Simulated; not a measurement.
Species: Md9+. Configuration: [Rn] 5f6. Method: scalar-relativistic Kohn-Sham, PBE, spin-polarised, spherical densities, finite nucleus; open shells are filled with parallel spins first (spin-orbit coupling, left out, can overturn this in heavy ions); Fermi nuclear charge, rms radius 5.89 fm (estimated from 0.836 A^(1/3) + 0.57 fm); computed with a radial shooting solver on a logarithmic mesh with Libxc functionals.

X-ray form factor f0, the Fourier transform of the density (f0(0) = 92):

sin(theta)/lambda (1/angstrom),f0 (electrons)
0.05,91.409
0.1,89.697
0.15,87.029
0.2,83.645
0.25,79.814
0.3,75.791
0.4,67.952
0.5,61.084
0.6,55.354
0.8,46.453
1,39.715
1.25,33.264
1.5,28.214
2,20.622

Cost: the calculation behind this took 0.37 s (wall time) on one thread (processor not recorded).
